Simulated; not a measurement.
Reactions of C2H10BNSi, SMILES `CBC(N)[SiH3]`.

Gas-phase electronic energies from the program, PBE0-D4/def2-TZVP geometries. CCSD(T)/CBS adds triple-zeta CCSD(T) − MP2 to the extrapolated MP2 energy (def2 sets, frozen cores). This one scheme is used for every species, atoms too. For atomizations the MP2-based limit and the directly extrapolated one differ by several kJ/mol either way, and by 10 to 25 for some Ge, Se and Sn compounds, so smaller differences from it don't rank the levels. DFT in def2-TZVPP. No spin–orbit coupling; open shells (•) take unrestricted orbitals. Spin–orbit coupling would lower the free atoms: a little for B, C, Si. Elements past krypton have def2 core potentials. For Sb outer-core shells are correlated without core-valence functions, so the limit isn't a true one: a few kJ/mol of doubt a bond, and 10 to 20 or more in all where bonds break to atoms. One conformer a species, not always the lowest. Close contacts that the SMILES don't draw, and that count in the energies: H···Al 1.95 Å in `CB[NH][AlH2]`.

```json
{"reaction": "`CBC(N)[SiH3]` → `CBN[SiH2]C`", "CCSD(T)/CBS(def2) (kJ/mol)": "-258"}
{"reaction": "`CBC(N)[SiH3]` + `C=C(C)O` → `C=C(C)O[SiH3]` + `CBCN`", "CCSD(T)/CBS(def2) (kJ/mol)": "-65"}
{"reaction": "`CBC(N)[SiH3]` + NH₃ → `NBC(N)[SiH3]` + CH₄", "CCSD(T)/CBS(def2) (kJ/mol)": "-124"}
{"reaction": "`CBC(N)[SiH3]` + `[NH2][AlH2]` → `CB[NH][AlH2]` + `NC[SiH3]`", "CCSD(T)/CBS(def2) (kJ/mol)": "-93"}
{"reaction": "`CBC(N)[SiH3]` + `COB(N)O` → `COB(N)O[SiH3]` + `CBCN`", "CCSD(T)/CBS(def2) (kJ/mol)": "-81"}
{"reaction": "`CBC(N)[SiH3]` + `O[SiH2][SiH3]` → `CBO[SiH2][SiH3]` + `NC[SiH3]`", "CCSD(T)/CBS(def2) (kJ/mol)": "-116"}
{"reaction": "`CBC(N)[SiH3]` → B• + 2 C• + 10 H• + N• + Si•", "CCSD(T)/CBS(def2) (kJ/mol)": "?"}
{"reaction": "`CBC(N)[SiH3]` → `BN(C)[SiH2]C`", "CCSD(T)/CBS(def2) (kJ/mol)": "?"}
{"reaction": "`CBC(N)[SiH3]` + `[NH2][SbH2]` → `[SiH3][NH][SbH2]` + `CBCN`", "CCSD(T)/CBS(def2) (kJ/mol)": "?"}
{"reaction": "`CBC(N)[SiH3]` + H₂ → `CBCN` + SiH₄", "CCSD(T)/CBS(def2) (kJ/mol)": "-12"}
```

Problem. Fill in the missing values. (Estimate.)

Solution. The program gave: `CBC(N)[SiH3]` → B• + 2 C• + 10 H• + N• + Si•: +5311.6 kJ/mol; `CBC(N)[SiH3]` → `BN(C)[SiH2]C`: -180.0 kJ/mol; `CBC(N)[SiH3]` + `[NH2][SbH2]` → `[SiH3][NH][SbH2]` + `CBCN`: -49.8 kJ/mol.

Largest T1 diagnostic: 0.014, for B•.

Wall times of runs on species here (2 to 15 atoms): PBE0-D4/def2-TZVPP single point (20 runs), 0.05 to 5.5 s each on 2 to 4 threads, plus one NVIDIA H100 GPU for one of the runs; PBE0-D4/def2-TZVP relaxation (20 runs), 0.15 s to 3.9 min each on 2 to 4 threads, plus one NVIDIA H100 GPU for one of the runs; CCSD(T)/def2-TZVPP single point (20 runs), 0.1 s to 18 min each on 2 to 4 threads, plus one NVIDIA H100 GPU for 2 of the runs; PBE0-D4/def2-TZVP vibrational analysis (18 runs), 0.15 s to 4.1 min each on 2 to 4 threads. They ran on various AMD EPYC, Arm Neoverse and Intel Xeon processors (where recorded). Some hosts and some GPUs were shared, and the program was a development build.
